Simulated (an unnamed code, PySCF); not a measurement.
Al(OH)3(PH3) (AlH6O3P), SMILES P.[OH][Al]([OH])[OH] (of its parts, which are bonded in the computed structure), neutral, multiplicity 1. Atoms are numbered in the order given.

```xyz
11

Al     0.0749     0.3073     0.6231
O      1.7641     0.5982     0.4959
H      2.3853     0.1429     1.0662
O     -0.4585    -0.9792     1.6304
H     -1.2805    -0.9122     2.1186
O     -1.0029     1.6133     0.3282
H     -0.6741     2.5072     0.2218
P     -0.2260    -0.8766    -1.6024
H      0.4281    -2.1159    -1.8161
H      0.1775    -0.2206    -2.7925
H     -1.5302    -1.2573    -2.0066
```

Coordinates come from a PBE0-D3(BJ)/def2-SVP optimisation. The structure was generated by enumeration; whether it is a known compound was not checked. One conformer was computed; it need not be the lowest.

Two levels are set side by side: PBE-D3(BJ)/def2-SVP (unnamed code) and PBE0-D3(BJ)/def2-SVP (unnamed code). Each level has its own optimised geometry; the coordinates shown are those of the second. Frequencies come from the Hessian of PySCF at each geometry. Differences are taken from unrounded values.

```csv
quantity,PBE0-D3(BJ),PBE-D3(BJ),PBE-D3(BJ) minus PBE0-D3(BJ)
mean bond length (Å),1.482,1.495,0.013
bond Al1–O2 (Å),1.719,1.735,0.016
bond Al1–O4 (Å),1.719,1.735,0.016
bond Al1–O6 (Å),1.719,1.735,0.016
bond Al1–P8 (Å),2.539,2.545,0.007
bond O2–H3 (Å),0.958,0.970,0.012
bond O4–H5 (Å),0.958,0.970,0.012
bond O6–H7 (Å),0.958,0.970,0.012
bond P8–H9 (Å),1.418,1.430,0.013
bond P8–H10 (Å),1.418,1.430,0.013
bond P8–H11 (Å),1.418,1.430,0.013
highest harmonic wavenumber (cm⁻¹),3980,3805,-174
mean harmonic wavenumber (cm⁻¹),1097,1055,-42
zero-point energy (kcal/mol),42.33,40.72,-1.61
```

Exact exchange shortens and stiffens bonds; PBE has none. Differences between two approximate levels are no errors against the true value.
